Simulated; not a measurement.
# Abstraction of Cl: C2H3ClSn + Ga(CH3)Cl → C2H3Sn + Ga(CH3)Cl2

Species: C2H3ClSn `C#[C][SnH2][Cl]`, singlet; Ga(CH3)Cl, doublet; C2H3Sn `C#[C][SnH2]`, doublet; Ga(CH3)Cl2, singlet. A radical takes Cl: the energy is the difference in strength between the Sn–Cl bond broken and the Ga–Cl bond made.

Shapes, held fixed at every level: PBE0-D4/def2-TZVP. Programs: an electronic-structure code. Electronic energies: no zero-point or thermal term.

```
               level                   kind  ΔE (kJ/mol)  less CCSD(T)/def2-TZVPP
        MP2/def2-SVP    perturbation theory        -62.3                     -7.9
      MP2/def2-TZVPP    perturbation theory        -50.1                     +4.3
         HF/def2-SVP           Hartree–Fock        -58.2                     -3.8
r2SCAN-D4/def2-TZVPP               meta-GGA        -50.6                     +3.8
 BHLYP-D4/def2-TZVPP          global hybrid        -47.5                     +6.9
  PBE0-D4/def2-TZVPP          global hybrid        -48.3                     +6.1
     CCSD/def2-TZVPP  coupled cluster or CI        -54.9                     -0.5
  CCSD(T)/def2-TZVPP  coupled cluster or CI        -54.4                      0.0
```

The highest level, CCSD(T)/def2-TZVPP, gives ΔE = -54.4 kJ/mol; the levels span -62.3 to -47.5. The column of differences is taken from that level and isn't an error. No measured value is set beside it here. Spin contamination: C2H3Sn (⟨S²⟩ up to 0.79). Open shells run unrestricted. For atoms past krypton def2 sets carry core potentials with scalar relativity. Relativity is left out for Ga. Outer-core shells of Ga, Sn are correlated, in sets that cover them unevenly.

Cost: 22 timed runs behind this (inputs of 6 to 7 atoms) needed 2.9 s to 2.2 min of wall time each (median 6.5 s), on 2 to 4 threads of Arm Neoverse V1 (where recorded), plus one NVIDIA H100 GPU for one of the runs. Of these: PBE0-D4/def2-TZVPP single point (4 runs), 2.9 to 8.5 s each on 2 to 4 threads; CCSD(T)/def2-TZVPP single point (4 runs), 5.5 s to 2.2 min each on 2 to 4 threads, plus one NVIDIA H100 GPU for one of the runs. This isn't a like-for-like benchmark. Some hosts and some GPUs were shared, and the program was a development build.
